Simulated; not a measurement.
Results at the PBE0-D4/def2-TZVP geometry: HOMO–LUMO gap (B3LYP/def2-TZVPP) 6.04 eV; LUMO energy (B3LYP/def2-TZVPP) -0.98 eV; HOMO energy (PBE/def2-TZVPP) -6.29 eV.

Each molecule was computed in one conformer, which needn't be the lowest.

Which molecule gave them?
A. `B[NH][GeH3]`
B. `BN([SiH2]Cl)c1ccccc1`
C. `CNC(C)C`
D. `BN(C)[SiH2]C`

B. The others give `CNC(C)C`: 6.89, 0.85, -4.85; `BN(C)[SiH2]C`: 7.35, -0.27, -6.62; `B[NH][GeH3]`: 7.93, -0.17, -7.08.

B3LYP here is the variant with VWN-RPA as its local correlation; programs differ in this.

Wall-clock times of runs on species here: PBE0-D4/def2-TZVP vibrational analysis (3 runs), 1.7 to 3.5 min each. They ran on 2 to 4 threads of Arm Neoverse V2 (where recorded). Some shared hosts; development build.
